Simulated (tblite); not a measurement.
Species: C7H13FSi.
SMILES with atom numbers: `[CH2:1]=[C:2]([CH3:3])[C@@H:4]1[CH2:5][SiH2:6][C@@H:7]1[CH2:8][F:9]` (hydrogens: H10, H11 on C1; H12, H13, H14 on C3; H15 on C4; H16, H17 on C5; H18, H19 on Si6; H20 on C7; H21, H22 on C8)

Computed geometry: GFN2-xTB, gas phase.

(1) Give the optimised bond lengths and angles.

Answers

(1) 
```tsv
bond	length (Å)
C1=C2	1.326
C2–C3	1.499
C2–C4	1.507
C4–C5	1.544
C5–Si6	1.914
Si6–C7	1.922
C7–C8	1.515
C8–F9	1.379
C4–C7	1.557
C1–H10	1.077
C1–H11	1.077
C3–H12, C3–H13, C3–H14	1.088
C4–H15	1.094
C5–H16	1.087
C5–H17	1.088
Si6–H18	1.462
Si6–H19	1.459
C7–H20	1.091
C8–H21	1.094
C8–H22	1.096
```

Bonds in one row agree within 0.01 Å and their mean is given. A selection of angles:
```tsv
angle	degrees
C1–C2–C3	121.2
C1–C2–C4	119.8
C3–C2–C4	119.0
C2–C4–C5	119.3
C2–C4–C7	115.4
C5–C4–C7	98.8
C4–C5–Si6	90.8
C5–Si6–C7	75.8
Si6–C7–C8	113.6
C4–C7–Si6	90.1
C4–C7–C8	113.4
C7–C8–F9	109.9
```

Dihedral angles: C1–C2–C4–C5 -167° (antiperiplanar); C2–C4–C5–Si6 -143° (anticlinal); C4–C5–Si6–C7 15° (synperiplanar); C5–Si6–C7–C8 101° (anticlinal); Si6–C7–C8–F9 71° (synclinal); C2–C4–C7–Si6 146° (anticlinal).

Of the pairs four or more bonds apart, C3···H16 is among the closest relative to their van der Waals radii: 2.58 Å, 89 % of the sum of Bondi's values. The 4-membered ring C4–C5–Si6–C7 has internal angles of 75.8° to 98.8°; it is puckered, 0.12 Å rms from its mean plane, widest ring torsion 18°. Si6 (SiH2 silicon) has angles from 75.8° to 117.7°. The C–C distances run from 1.326 Å (C1=C2, drawn double) to 1.557 Å (C4–C7, drawn single), a spread of 0.231 Å.

Point group: C1 (no symmetry element, even within 0.4 Å). Its GFN2-xTB frequencies are all real (lowest 40 cm⁻¹). One conformer, not necessarily the lowest. 3 starts were optimised and ended at 0.00, 0.05 and 0.06 kcal/mol (GFN2-xTB); the lowest of these is shown.

On Intel Xeon at 2.50 GHz, one thread, shared host with 64 logical CPUs at a one-minute load of 59, this took 5.6 s. That covers the optimisation of the geometry.
